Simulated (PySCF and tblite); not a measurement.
The numbers below are computed, except where a source is named.
C₆H₈ClNO, numbered as in [CH3:1][CH:2]([CH3:3])[c:4]1[cH:5][o:6][c:7]([Cl:8])[n:9]1.

Level: CAM-B3LYP-D3(BJ)/pcSseg-1 (IEF-PCM, tetrahydrofuran)//GFN2-xTB, thermal terms from GFN2-xTB, symmetry numbers and mirror pairs counted. Conformers within 2.5 kcal/mol (GFN2-xTB free energy) were kept, 2 at most. Run with PySCF (density fitting) and tblite.

Rotational constants are equilibrium values for the commonest isotopes; dipoles come from the energy level named and are polarised by its solvent model.

Torsions listed: C1–C2–C4–N9.

```tsv
conformer	shape	symmetry	weight %
1	-61°	Cs	86.0
2	118°	Cs	14.0
```

Sets of constants, in random order:

```json
{"set": "P", "A (MHz)": "3079", "B (MHz)": "767", "C (MHz)": "707", "abs μa (D)": "1.72", "abs μb (D)": "2.17", "abs μc (D)": "0.00"}
{"set": "Q", "A (MHz)": "3848", "B (MHz)": "689", "C (MHz)": "668", "abs μa (D)": "2.21", "abs μb (D)": "1.85", "abs μc (D)": "0.00"}
```

Task: Match each set to its conformer.

Result: P is conformer 1, Q is conformer 2.

The run behind this (17 atoms in its input) took 91 s (wall time) on one thread of Arm Neoverse V1. The host was shared with other jobs.
